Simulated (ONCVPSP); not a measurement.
Building the ONCV potential for Pu (PBE, scalar-relativistic).

ONCVPSP 4.0.1 input, shortened (lines: element, Z, core and valence counts, functional; n l f; lmax; l rc ep ncon nbas qcut; lloc lpopt rc5 dvloc0; l nproj debl; icmod fcfact rcfact), PBE, scalar-relativistic:

```
  Pu 94.00   13    5        4      upf
    1    0    2.00
    2    0    2.00
    2    1    6.00
    3    0    2.00
    3    1    6.00
    3    2   10.00
    4    0    2.00
    4    1    6.00
    4    2   10.00
    4    3   14.00
    5    0    2.00
    5    1    6.00
    5    2   10.00
    5    3    6.00
    6    0    2.00
    6    1    6.00
    6    2    0.50
    7    0    1.50
    3
    0    2.15    0.00    5    8    5.90
    1    2.05    0.00    4    7    4.80
    2    4.00    0.00    5    9    4.60
    3    1.75    0.00    3    8    9.40
    4    5    1.20    0.00
    0    2    2.30
    1    1    2.00
    2    1    1.40
    3    2    3.20
    1    0.40    0.00
```

All-electron outer shells of the reference configuration (PBE, scalar-relativistic, ld1.x):

| shell | level (eV) | outermost node (bohr) | outermost maximum (bohr) |
| --- | --- | --- | --- |
| 5d | -105.73 | 0.41 | 0.76 |
| 6s | -48.73 | 0.75 | 1.29 |
| 6p | -22.12 | 0.85 | 1.56 |
| 7s | -3.76 | 1.69 | 3.51 |
| 5f | -1.72 | 0.42 | 0.99 |
| 6d | -1.19 | 1.03 | 2.51 |

Does the generator finish with these settings?

No. ONCVPSP 4.0.1 stopped with "ERROR pspot: first pseudo wave function has node, program will stop": the optimised pseudo-wave of the first projector has a node, so the radial equation cannot be inverted for a potential. It happened in the s channel.

Time and hardware: the ONCVPSP run behind this lasted 0.34 s of wall time on one thread (processor not recorded).
